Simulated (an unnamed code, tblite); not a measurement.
Removing an electron: AlMe2Cl (C2H6AlCl). The state is a singlet with charge 0. Geometry: PBE-D4/def2-SVP. The unnamed code, gas phase; energy differences of separate SCF runs; the oxidised species was run as a doublet alone.

```xyz
10

Al   -0.067    0.311   -0.551
C     1.110    1.099    0.801
H     1.971    0.427    1.008
H     0.574    1.229    1.766
H     1.513    2.084    0.493
C    -1.050   -1.367   -0.327
H    -1.812   -1.268    0.476
H    -0.370   -2.189   -0.015
H    -1.572   -1.682   -1.253
Cl   -0.298    1.357   -2.397
```

The xTB rows come from tblite.

| level | −HOMO (eV) | vertical IE (eV) | −LUMO (eV) | HOMO–LUMO gap (eV) |
| --- | --- | --- | --- | --- |
| PBE-D4/def2-TZVP | 6.64 | 9.51 | 1.46 | 5.17 |
| r2SCAN-D4/def2-TZVP | 6.92 | 9.67 | 1.12 | 5.80 |
| PBE0-D4/def2-TZVP | 7.91 | 9.88 | 0.68 | 7.23 |

**Question.** Estimate the rows for GFN1-xTB, GFN2-xTB.

**Answer.** 
```csv
level,−HOMO (eV),vertical IE (eV),−LUMO (eV),HOMO–LUMO gap (eV)
GFN1-xTB,11.37,14.21,6.41,4.97
GFN2-xTB,10.34,13.35,5.96,4.38
```

  Raw xTB energy differences between charge states are shifted by several eV; the methods need an empirical correction for them.
